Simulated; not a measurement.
Harmonic frequencies (cm⁻¹) at PBE0-D4/def2-TZVP from the program: 23, 60, 75, 81, 194, 244, 292, 355, 440, 456, 482, 708, 736, 843, 934, 938, 2124, 2221, 2236, 2248, 3458.

Which molecule is it?
A. `C#[C][In]([SiH3])[Cl]`
B. `C#CO[CH2][AlH][OH]`
C. `C=C(Br)CO`
D. `O=C[NH][SbH2]`

A.

Wall-clock times of runs on species here: PBE0-D4/def2-TZVP vibrational analysis (4 runs), 1.9 to 3 min each. They ran on 2 to 4 threads of Arm Neoverse V1 or Arm Neoverse V2 (where recorded). Some shared hosts; development build.
